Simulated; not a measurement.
Consider the ligand exchange at a Ge–C bond: `N[CH2][GeH]([OH])[F]` + H–F → `[OH][GeH]([F])[F]` + CH₃NH₂.

Isolated molecules relaxed with PBE0-D4/def2-TZVP; ΔE leaves out vibrations. CCSD(T)/CBS is the MP2 limit (def2-TZVPP, def2-QZVPP) plus CCSD(T) − MP2 in def2-TZVPP, frozen cores. This one scheme is used for every species. Functionals use def2-TZVPP. For Ge outer-core shells are correlated without core-valence functions, which leaves a few kJ/mol of doubt a bond. Scalar relativity is left out up to krypton. Each species was taken in one conformer, which may not be the lowest.

| level | ΔE (kJ/mol) |
| --- | --- |
| ωB97X-V | -94.1 |
| SCS-MP2/def2-TZVPP | -93.9 |
| CCSD/def2-TZVPP | -90.4 |
| CCSD(T)/def2-TZVPP | -88.1 |

**Question.** What does CCSD(T)/CBS give? (Best estimate.)

**Answer.** The program gave: -81.6 kJ/mol. The listed levels differ from it by -12.5, -12.3, -8.8, -6.5 kJ/mol.

Largest T1 diagnostic among the species: 0.012.

In def2-TZVPP, CCSD(T) changes the Hartree–Fock value by +28.0 kJ/mol (the triples alone add +2.4 kJ/mol) and MP2 changes it by +29.6 kJ/mol. The D4 term adds +8.3 kJ/mol with B3LYP and +4.7 kJ/mol with PBE0; it sums over pairs of atoms, weighted by their polarisabilities, and B3LYP, whose exchange is more repulsive, gets the larger term.

B3LYP here is the variant with VWN-RPA as its local correlation; programs differ in this.

CCSD(T)/CBS has its own doubt, a few kJ/mol and more with outer-core shells, so smaller differences from it don't rank the levels.

Wall times of runs on species here (2 to 11 atoms): CCSD(T)/def2-QZVPP single point, 0.75 s on 2 threads; wB97X-V/def2-TZVPP single point (4 runs), 0.4 to 8.5 s each on 2 to 4 threads; MP2/def2-QZVPP single point (3 runs), 4.9 to 29 s each on 2 to 4 threads; PBE0-D4/def2-TZVP vibrational analysis (3 runs), 1.2 to 73 s each on 2 threads. They ran on AMD EPYC 7R13 or Arm Neoverse V1 (where recorded). Some hosts were shared with other jobs. The program was a development build.
